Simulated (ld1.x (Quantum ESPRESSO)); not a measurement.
# What the settings do to the TM potential of berkelium (Bk)

Base potential:

berkelium, norm-conserving Troullier–Martins (Kleinman–Bylander form), made with ld1.x (Quantum ESPRESSO) 7.5 (PBE, scalar-relativistic). Core [Rn], reference 5f9 6d0 7s2 7p0. Waves: 7s (bound): rc 2.65 bohr; 7p (bound, empty): rc 3.10 bohr; 6d (bound, empty): rc 4.20 bohr; 5f (bound): rc 1.35 bohr. Local part: the f channel. Core correction: Bessel-smoothed model core inside 0.70 bohr.

All-electron outer shells of the reference configuration (PBE, scalar-relativistic, ld1.x):

| shell | level (eV) | outermost node (bohr) | outermost maximum (bohr) |
| --- | --- | --- | --- |
| 6s | -54.46 | 0.70 | 1.21 |
| 6p | -23.74 | 0.80 | 1.47 |
| 7s | -3.94 | 1.59 | 3.32 |
| 5f | -3.58 | 0.39 | 0.89 |
| 6d | -0.90 | 0.96 | 2.43 |
| 7p | -0.89 | 2.08 | 5.14 |

Cutoffs, loose and tight: the cutoffs (Ry, on a coarse ladder) from which the occupation-weighted sum of valence levels, in a spherical-Bessel basis at the reference potential, stays within 10 and 1 mRy of its value at 400 Ry. They do not see the model core or the augmentation charge, which bear on the density cutoff. Test errors are all-electron minus pseudo excitation energies from the reference, over the configurations 5f9 6d0 7s1 7p0; 5f9 6d0 7s0 7p0; 5f8 6d0 7s0 7p0; 5f9 6d0 7s0 7p1; 5f9 6d0.5 7s1.5 7p0; 5f9 6d0 7s1 7p1; 5f9 6d1 7s0 7p0. A dash means not determined; rows that change the core or the reference have their own tests. The largest error is taken over the tests solved by every variant that gives reliable tests at all: 5f8 6d0 7s0 7p0; 5f9 6d0 7s0 7p0; 5f9 6d0 7s0 7p1; 5f9 6d0 7s1 7p0; 5f9 6d0 7s1 7p1.

A true bound ghost makes a file unfit for plane-wave use even where its test errors are small: the radial tests pick states by their node count and pass the ghost by. Where a test does run into it, the solver fails or the error is huge.

On the changes marked as counting shells twice: ld1.x takes every shell without a wave as core, so the model core holds the marked electrons as well and exchange and correlation see them twice. This cancels in the reference configuration, but the file is broken for other ones, and its errors say nothing about a proper core correction.

```tsv
change	outcome	cutoff, loose	cutoff, tight	bound ghosts	largest test error (meV)
base	generated	140 Ry	160 Ry	s, p, d	-898
all radii but the core radius scaled by about 1.26 (s 3.32, p 3.90, d 5.28, f 1.70 bohr)	generated	110 Ry	160 Ry	s, p	-851
wave 6d (bound): rc 4.20 bohr becomes 6d (bound): rc 5.60 bohr	generated	140 Ry	160 Ry	s, p, d	-898
core correction Bessel-smoothed model core inside 0.88 bohr	generated	140 Ry	160 Ry	s, p, d	-898
reference 5f9 6d0.5 7s1.5 7p0	generated	140 Ry	160 Ry	s, p, d	-940 over the solved tests; 1 of 7 tests not solved or not reliable
local potential all-electron potential smoothed inside 1.05 bohr (lloc = -1)	generated	140 Ry	160 Ry	s, p, d	-894
wave 7s (bound): rc 2.65 bohr becomes 7s (bound): rc 2.76 bohr	generated	140 Ry	160 Ry	s, p, d	-868
wave 5f (bound): rc 1.35 bohr becomes 5f (bound): rc 1.54 bohr	generated	120 Ry	160 Ry	s, p, d	-903
wave 7p (bound): rc 3.10 bohr becomes 7p (bound): rc 3.90 bohr	generated	140 Ry	160 Ry	s, p, d	-898
core [Xe] 4f14 5d10, valence charge 19; reference 5f9 6s2 6p6 6d0 7s2 7p0; waves now 6p (bound): rc 1.65 bohr; 6d (bound): rc 4.00 bohr; 5f (bound): rc 1.55 bohr; 6s (bound): rc 1.65 bohr; local potential the s channel; core correction a·sin(br)/r model core, default radius (core density twice the valence density) (7s counted twice)	generated, misses its reference levels by 0.17 eV	120 Ry	180 Ry	none	-1556 over the solved tests; 2 of 7 tests not solved or not reliable
wave 7s (bound): rc 2.65 bohr becomes 7s (bound): rc 3.04 bohr	generated	140 Ry	160 Ry	s, p, d	-842
```

Time and hardware: 11 timed runs behind this took 2.5 to 6.3 s of wall time each (median 2.6 s), on one thread (processor not recorded).
